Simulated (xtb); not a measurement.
The xtb input:
```
$ xtb mol.xyz --gfn 0 --chrg -1 --alpb water --json

# file mol.xyz
9

C     -0.01348128     1.18155902     0.44895058
C      0.00640291    -1.09047136     0.32460397
C      0.75400431     0.06221722    -0.26521490
C     -0.75049844     0.04972316    -0.27751056
H     -0.01520664     2.09591209    -0.26903994
H     -0.00145211    -1.21255464     1.40980063
H      0.01870869    -2.05397794    -0.20208349
H      1.39180994    -0.01229614    -1.15053042
H     -1.37242485    -0.03525157    -1.17312134
```

What does this run give for the HOMO-LUMO gap, total energy, partial charges in atom order?


- HOMO-LUMO gap: 5.10 eV
- total energy: -12.5825 Eh
- partial charges in atom order: C1 -0.48, C2 -0.24, C3 0.03, C4 0.03, H5 0.02, H6 -0.03, H7 -0.06, H8 -0.13, H9 -0.13
